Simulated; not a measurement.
Consider the formal exchange of groups at the Si–C bond: `C[SiH2]C(O)(F)F` + `C1[SiH2][SiH2]1` → `C[SiH2]C1[SiH2][SiH2]1` + `OC(F)F`.

Gas-phase electronic energies from the program, PBE0-D4/def2-TZVP geometries. CCSD(T)/CBS is the MP2 limit (def2-TZVPP, def2-QZVPP) plus CCSD(T) − MP2 in def2-TZVPP, frozen cores. One conformer a species, not always the lowest. Close contacts that the SMILES don't draw, and that count in the energies: H···Si 1.62 Å in `C[SiH2]C1[SiH2][SiH2]1`.

```json
{"species": "`C[SiH2]C(O)(F)F`", "SCS-MP2/def2-TZVPP energy (Eh)": "-643.26661"}
{"species": "`C1[SiH2][SiH2]1`", "SCS-MP2/def2-TZVPP energy (Eh)": "-619.64640"}
{"species": "`C[SiH2]C1[SiH2][SiH2]1`", "SCS-MP2/def2-TZVPP energy (Eh)": "-949.11624"}
{"species": "`OC(F)F`", "SCS-MP2/def2-TZVPP energy (Eh)": "-313.80201"}
```

(1) Work out ΔE.

Largest T1 diagnostic among the species: 0.014.

## Answers

(1) ΔE = (-949.11624) + (-313.80201) − (-643.26661) − (-619.64640) = -0.00524 Eh = -13.8 kJ/mol. CCSD(T)/CBS gives -11.9 kJ/mol.

The D4 term adds −13.7 kJ/mol with B3LYP and −7.6 kJ/mol with PBE0; it sums over pairs of atoms, weighted by their polarisabilities, and B3LYP, whose exchange is more repulsive, gets the larger term. In def2-TZVPP, CCSD(T) changes the Hartree–Fock value by −21.3 kJ/mol (the triples alone add −3.0 kJ/mol) and MP2 changes it by −24.4 kJ/mol.

B3LYP here is the variant with VWN-RPA as its local correlation; programs differ in this.

Wall times of runs on species here (6 to 15 atoms): PBE0-D4/def2-TZVPP single point (4 runs), 1.4 to 3 s each on 2 to 4 threads, plus one NVIDIA H100 GPU for one of the runs; PBE0-D4/def2-TZVP vibrational analysis (2 runs), 39 to 73 s each on 2 threads. They ran on various AMD EPYC and Intel Xeon processors (where recorded). Some hosts and some GPUs were shared, so the times are rough. The program was a development build.
